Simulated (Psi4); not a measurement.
## Nuclear repulsion and electron count by hand

System: Cl₃Sc, triplet, geometry from GFN2-xTB (such geometries of metal compounds can be far from the true shape) (the multiplicity is a formal guess). Level: HF/def2-SVP run with Psi4. Sums are taken with unrounded values, so a last digit can differ.

Coordinates (Å):

```
atom         x         y         z
----  --------  --------  --------
Sc1   -0.30552  -0.02338   0.21341
Cl2    1.77322  -0.12643  -0.81540
Cl3   -0.59285  -1.15056   2.19835
Cl4   -0.80296   1.30587  -1.64658
```

Problem. Work out the nuclear repulsion energy and the numbers of alpha and beta electrons.

Solution. In atomic units each pair adds Z_i Z_j / r_ij, with r in bohr (1 bohr = 0.529177 Å).
| pair | r (Å) | r (bohr) | Z_i Z_j | term (Eh) |
|---|---|---|---|---|
| Sc1-Cl2 | 2.3217 | 4.3873 | 357 | 81.3704 |
| Sc1-Cl3 | 2.3007 | 4.3476 | 357 | 82.1134 |
| Sc1-Cl4 | 2.3396 | 4.4213 | 357 | 80.7460 |
| Cl2-Cl3 | 3.9661 | 7.4948 | 289 | 38.5600 |
| Cl2-Cl4 | 3.0625 | 5.7873 | 289 | 49.9368 |
| Cl3-Cl4 | 4.5675 | 8.6312 | 289 | 33.4830 |
The sum is 366.2096 Eh; Psi4 gives 366.2096 Eh. The atomic numbers add up to 72, so at charge +0 there are 72 electrons; multiplicity 3 means 2 unpaired, so 37 alpha and 35 beta.
